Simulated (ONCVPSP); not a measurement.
**Gd (Z = 64): what ONCVPSP 4.0.1 does with a changed input**

Command:

```bash
oncvpsp.x < Gd.dat > Gd.out
```

Input:

```
# ATOM AND REFERENCE CONFIGURATION
# atsym  z   nc   nv     iexc    psfile
  Gd 64.00    9    5  -001012      upf
#
#   n    l    f
    1    0    2.00
    2    0    2.00
    2    1    6.00
    3    0    2.00
    3    1    6.00
    3    2   10.00
    4    0    2.00
    4    1    6.00
    4    2   10.00
    4    3    7.00
    5    0    2.00
    5    1    6.00
    5    2    1.00
    6    0    2.00
#
# PSEUDOPOTENTIAL AND OPTIMIZATION
# lmax
    3
#
#   l,   rc,      ep,       ncon, nbas, qcut
    0    1.95    0.00    5   10    4.70
    1    1.80    0.00    4   14    4.30
    2    3.00    0.00    4    9    4.40
    3    0.95    0.00    4    9   14.60
#
# LOCAL POTENTIAL
# lloc, lpopt,  rc(5),   dvloc0
    4    5    0.65    0.00
#
# VANDERBILT-KLEINMAN-BYLANDER PROJECTORs
# l, nproj, debl
    0    2    1.40
    1    2    3.50
    2    2    1.60
    3    2    1.40
#
# MODEL CORE CHARGE
# icmod, fcfact, rcfact
    3    5.00    1.70
#
# LOG DERIVATIVE ANALYSIS
# epsh1, epsh2, depsh
   -3.00    5.00    0.02
#
# OUTPUT GRID
# rlmax, drl
    6.00    0.01
#
# TEST CONFIGURATIONS
# ncnf
    4
# nvcnf
#   n    l    f
    5
    4    3    7.00
    5    0    2.00
    5    1    6.00
    5    2    1.00
    6    0    1.00
#
    5
    4    3    7.00
    5    0    2.00
    5    1    6.00
    5    2    1.00
    6    0    0.00
#
    5
    4    3    7.00
    5    0    2.00
    5    1    6.00
    5    2    0.00
    6    0    0.00
#
    6
    4    3    7.00
    5    0    2.00
    5    1    6.00
    5    2    1.00
    6    0    0.00
    6    1    1.00
#
```

This is an input that runs to its end, with one change: nbas of l = 1 set to 14. The unchanged file is no sound one. Note: ghosts flagged at negative energy: s at -690.2 eV, p at -251.4 eV, d at -151.1 eV; GHOST(+) flagged for s at 97.4 eV. A true bound ghost makes a file unfit for plane-wave use.

**Question.** How does the run end?

**Answer.** The program refuses the input: "test_data: must have ncon+3 <= nbas <= ncon+5, l= 1".

```
ONCVPSP  (Optimized Norm-Conservinng Vanderbilt PSeudopotential)
scalar-relativistic version 4.0.1

test_data: must have ncon+3 <= nbas <= ncon+5, l=   1
 for nproj=2
ERROR: test_data found   1 ERROR; stopping
```
